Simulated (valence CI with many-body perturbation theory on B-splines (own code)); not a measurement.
## Hyperfine factors and g values of Ra17+

Method: valence CI with perturbative core correlation (CI+MBPT): three valence electrons over a frozen Dirac-Fock core [Xe] 4f14, a basis of 7 s, 7 p, 8 d, 6 f, 4 g, 1 h functions for each j, with the one-electron correlation potential Σ1, the two-electron term Σ2, the three-electron term Σ3, Breit, model QED; selected CI, second order for the rest, scaled by the run's own slope (own B-spline code, finite nucleus).

No measured spectrum was set against this ion. As an estimate, terms of the open shell hold to 2 to 4 % of their energy, and close levels can change places. Excitations out of the core, of the other parity, are not computed and may begin above about 67 eV (a cautious bound); beyond it only levels of the ground parity were kept, without lifetimes.

A/g_I is the dipole constant over the nuclear g factor μ/I (μ in nuclear magnetons, uniformly magnetised nucleus), B/Q the quadrupole constant per barn. Both hold the static response of the core; the bare values leave it out. Large factors of s and p1/2 electrons are usually good to 5 to 10 %; those of open d and f shells near neutrality can be off by tens of per cent, and small factors of p3/2, d and f electrons come from cancelling terms and can be off by a factor of two or in sign, in half-filled shells by more. B is blank for J = 1/2, where it vanishes, and for nearly pure S terms. Energies count from the lowest level.

Levels are named by their leading jj configuration (3d3/2^4 stands for four electrons in 3d with j = 3/2), which in mixed levels can hold well under half, so a name can repeat and another be missing. Letters in brackets count levels of one name in rising energy.

| Level | E (eV) | g | A/g_I (MHz) | A/g_I bare | B/Q (MHz/b) | B/Q bare |
| --- | --- | --- | --- | --- | --- | --- |
| (5d3/2^3) J=3/2 | 0.00 | 0.659 | 9980 | 8820 | -5840 | -5290 |
| (5d3/2^2 5d5/2) J=5/2 [a] | 5.66 | 1.051 | 4660 | 4940 | -3270 | -3010 |
| (5d3/2^2 5d5/2) J=3/2 | 6.93 | 1.234 | 2820 | 3910 | -1660 | -1490 |
| (5d3/2^2 5d5/2) J=7/2 | 7.50 | 1.074 | 4790 | 5230 | 1440 | 1180 |
| (5d3/2^2 5d5/2) J=9/2 | 7.79 | 1.065 | 5080 | 5530 | 6200 | 5380 |
| (5d3/2^2 5d5/2) J=1/2 | 7.86 | 1.898 | -7510 | -4230 |  |  |
| (5d3/2^2 5d5/2) J=5/2 [b] | 11.56 | 1.360 | 1150 | 2700 | 8720 | 7710 |
| (5d3/2 5d5/2^2) J=7/2 [a] | 13.23 | 1.086 | 3840 | 4180 | 3.21 | -2.35 |
| (5d3/2 5d5/2^2) J=9/2 | 13.98 | 1.141 | 3560 | 4190 | 1980 | 1660 |
| (5d3/2 5d5/2^2) J=3/2 [a] | 14.87 | 1.144 | 3930 | 4640 | -6220 | -5560 |
| (5d3/2 5d5/2^2) J=1/2 | 15.37 | 1.436 | -2960 | -1680 |  |  |
| (5d3/2 5d5/2^2) J=11/2 | 15.89 | 1.090 | 4300 | 4750 | 13300 | 11900 |
| (5d3/2 5d5/2^2) J=5/2 [a] | 16.01 | 1.201 | 1280 | 1870 | 9010 | 8080 |
| (5d3/2 5d5/2^2) J=5/2 [b] | 17.12 | 1.108 | 4430 | 5010 | -3000 | -2700 |
| (5d3/2 5d5/2^2) J=7/2 [b] | 17.54 | 1.106 | 4310 | 4860 | 2920 | 2680 |
| (5d3/2 5d5/2^2) J=3/2 [b] | 20.60 | 1.010 | 6520 | 6870 | 6380 | 5730 |
| (5d5/2^3) J=9/2 | 21.40 | 1.144 | 2920 | 3460 | 1610 | 1480 |
| (5d5/2^3) J=3/2 | 24.25 | 1.013 | 4620 | 4650 | 2610 | 2360 |
| (5d5/2^3) J=5/2 | 26.10 | 1.161 | 2840 | 3460 | 1600 | 1460 |
| (5d3/2^2 6s) J=3/2 | 88.90 | 0.488 | -44700 | -41700 | 665 | 611 |
| (5d3/2^2 6s) J=5/2 | 89.57 | 1.025 | 61500 | 57500 | 476 | 442 |
| (5d3/2^2 6s) J=1/2 | 93.20 | 2.202 | 271000 | 254000 |  |  |
| (5d3/2 5d5/2 6s) J=7/2 [a] | 95.88 | 1.222 | 41600 | 39500 | 2530 | 2170 |
| (5d3/2 5d5/2 6s) J=5/2 [a] | 96.40 | 0.993 | -26400 | -24000 | 2240 | 1910 |
| (5d3/2 5d5/2 6s) J=3/2 [a] | 97.92 | 1.492 | 26500 | 25800 | 4640 | 4080 |
| (5d3/2 5d5/2 6s) J=5/2 [b] | 97.95 | 1.306 | 51900 | 49200 | -3230 | -2990 |
| (5d3/2 5d5/2 6s) J=9/2 | 98.30 | 1.214 | 35200 | 33600 | 11900 | 10600 |
| (5d3/2 5d5/2 6s) J=3/2 [b] | 98.85 | 1.180 | 13200 | 13000 | -3810 | -3460 |
| (5d3/2 5d5/2 6s) J=7/2 [b] | 99.02 | 0.979 | -23700 | -21300 | 12400 | 11100 |
| (5d3/2 5d5/2 6s) J=1/2 | 99.41 | 1.166 | -87500 | -80600 |  |  |
| (5d5/2^2 6s) J=9/2 | 104.27 | 1.229 | 34100 | 32300 | 9780 | 8760 |
| (5d5/2^2 6s) J=7/2 | 105.21 | 1.065 | -27100 | -24600 | 7640 | 6820 |
| (5d5/2^2 6s) J=5/2 | 105.62 | 1.358 | 58200 | 54900 | -4550 | -4030 |
| (5d5/2^2 6s) J=3/2 | 106.41 | 1.103 | -52100 | -47400 | -3750 | -3360 |
| (5d5/2^2 6s) J=1/2 | 110.68 | 1.967 | 279000 | 260000 |  |  |

The run behind this took 93 s on one thread of Intel Xeon at 2.3 GHz. The host was shared with other jobs, which can slow a run.
